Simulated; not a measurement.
Values are calculated unless marked as measured or tabulated.
Species: Db1.1+. Configuration: [Xe] 4f14 5d9.9 5f14 6s2 6p6 6d2 7s2 (fractional occupations, a model configuration). Level of theory: scalar-relativistic Kohn-Sham, BLYP, spin-unpolarised, spherical densities, finite nucleus; Fermi nuclear charge, rms radius 5.96 fm (estimated from 0.836 A^(1/3) + 0.57 fm) (a radial shooting solver on a logarithmic mesh with Libxc functionals).

Unscreened Slater integrals over Kohn-Sham orbitals (cm^-1).

| integral | value |
|---|---|
| F0(6d,6d) | 88045 |
| F2(6d,6d) | 45829 |
| F4(6d,6d) | 30159 |
| F0(6d,7s) | 75525 |
| G2(6d,7s) | 29729 |
| F0(6d,5f) | 112010 |
| F2(6d,5f) | 31388 |
| F4(6d,5f) | 15445 |
| G1(6d,5f) | 13246 |
| G3(6d,5f) | 10721 |
| G5(6d,5f) | 8304.7 |
| F0(6d,6p) | 104880 |
| F2(6d,6p) | 48163 |
| G1(6d,6p) | 51803 |
| G3(6d,6p) | 32302 |
| F0(7s,7s) | 68685 |
| F0(7s,5f) | 87426 |
| G3(7s,5f) | 4066.9 |
| F0(7s,6p) | 83669 |
| G1(7s,6p) | 9408.2 |
| F0(5f,5f) | 222520 |
| F2(5f,5f) | 111520 |
| F4(5f,5f) | 73433 |
| F6(5f,5f) | 54184 |
| F0(5f,6p) | 163490 |
| F2(5f,6p) | 67868 |
| G2(5f,6p) | 38403 |
| G4(5f,6p) | 29247 |
| F0(6p,6p) | 140680 |
| F2(6p,6p) | 76917 |

Derived for the open shells (J is the average intra-shell exchange parameter used in DFT+U). 6d: Racah B = F2/49 - 5 F4/441 = 593.3 cm^-1, C = 35 F4/441 = 2394 cm^-1, C/B = 4.03, F4/F2 = 0.658, J = (F2 + F4)/14 = 5428 cm^-1.

Run time: the run behind this needed 0.23 s (wall time) on one thread (processor not recorded).
